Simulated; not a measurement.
Ligand exchange: GeH(CH3)(GeH3)F + C2H6Mg → GeH2(CH3)(GeH3) + C2H5FMg

Gas-phase species: GeH(CH3)(GeH3)F, singlet; C2H6Mg `C[CH2][MgH]`, singlet; GeH2(CH3)(GeH3), singlet; C2H5FMg `C[CH2][Mg][F]`, singlet. The partners trade F for H: Ge–F and Mg–H bonds give way to Ge–H and Mg–F.

Shapes, held fixed at every level: PBE0-D4/def2-TZVP. Programs: an electronic-structure code. Electronic energies: no zero-point or thermal term.

```tsv
level	kind	ΔE (kJ/mol)	less CCSD(T)/def2-TZVPP	core time (sum over the molecules)
PBE-D4/def2-TZVPP	GGA	-122.8	+1.5	28 s
B3LYP-D4/def2-TZVPP	global hybrid	-122.8	+1.5	52 s
PBE0-D4/def2-TZVPP	global hybrid	-123.2	+1.1	36 s
wB97M-V/def2-TZVPP	range-separated hybrid	-121.6	+2.7	2 min
B2PLYP/def2-TZVPP	double hybrid	-127.2	-2.9	57 s
MP2/def2-TZVPP	perturbation theory	-132.8	-8.5	–
CCSD(T)/def2-TZVPP	coupled cluster or CI	-124.3	0.0	–
```

The highest level, CCSD(T)/def2-TZVPP, gives ΔE = -124.3 kJ/mol; the levels span -132.8 to -121.6. The column of differences is taken from that level and isn't an error. No measured value is set beside it here. Relativity is left out for Ge. Outer-core shells of Ge, Mg are correlated, in sets that cover them unevenly. Sets without diffuse functions underbind ionic bonds of s-block metals. Core time is wall time times threads, on shared x86 and Arm servers, and rough.

Time and hardware: 27 timed runs behind this (inputs of 9 to 11 atoms) needed 1.7 s to 3.4 min of wall time each (median 5.5 s), on 2 to 4 threads of AMD EPYC 7R13 (where recorded), plus one NVIDIA H100 GPU for 2 of the runs. Some hosts and some GPUs were shared with other jobs. The program was a development build.
